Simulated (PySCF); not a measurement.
**Molecular orbitals of PAt**

PW91 at R = 2.500 Å; basis P cc-pV(D+d)Z, At cc-pVDZ-PP with ECP60; scalar-relativistic core potentials; PySCF 2.14. State: ³Σ⁻ (triplet), unpaired electrons π ↑↑. Only the outer orbitals are listed, counted within each symmetry, core potentials removing the inner ones.

| spin | orbital | occ. | ε (eV) | on P (%) | main shells (%) |
| --- | --- | --- | --- | --- | --- |
| α | 7σ | 1 | -19.83 | 8 | 92 At s |
| α | 8σ | 1 | -14.54 | 86 | 86 P s |
| α | 9σ | 1 | -8.34 | 48 | 51 At p, 40 P p |
| α | 4π | 1 | -7.41 | 35 | 65 At p, 34 P p |
| α | 4π | 1 | -7.41 | 35 | 65 At p, 34 P p |
| α | 5π | 1 | -5.40 | 65 | 65 P p, 34 At p |
| α | 5π | 1 | -5.40 | 65 | 65 P p, 34 At p |
| α | 10σ | 0 | -2.71 | 56 | 56 P p, 41 At p |
| α | 11σ | 0 | 5.80 | 47 | 30 P d, 28 At d, 13 At p |
| α | 12σ | 0 | 6.79 | 16 | 53 At s, 31 At p |
| β | 7σ | 1 | -19.67 | 6 | 94 At s |
| β | 8σ | 1 | -13.18 | 82 | 81 P s, 12 At p |
| β | 9σ | 1 | -7.88 | 49 | 51 At p, 36 P p, 13 P s |
| β | 4π | 1 | -6.90 | 12 | 88 At p, 12 P p |
| β | 4π | 1 | -6.90 | 12 | 88 At p, 12 P p |
| β | 5π | 0 | -3.81 | 87 | 87 P p, 12 At p |
| β | 5π | 0 | -3.81 | 87 | 87 P p, 12 At p |
| β | 10σ | 0 | -2.21 | 60 | 59 P p, 36 At p |

Which are the highest filled and the lowest empty level, where do they sit, and how wide is the gap?

Highest filled α 5π at -5.40 eV (in %: 65 P p, 34 At p); lowest empty β 5π at -3.81 eV (in %: 87 P p, 12 At p); the gap at PW91 is 1.59 eV. Both belong to one degenerate shell, split only by its one-sided filling, so this is no excitation gap.

```
bond order (Mayer)                              : 1.40
⟨S²⟩                                            : 2.005
charge on P (Mulliken, basis-dependent)         : -0.03
charge on P (Löwdin, basis-dependent)           : -0.09
dipole moment (positive dipole means P(−)At(+)) : 0.61 D
```

These are scalar-relativistic numbers at best; spin–orbit coupling would shift them, the dissociation energy most. The state is the lowest determinant that a PBE0 search found; another state may lie lower at other levels.
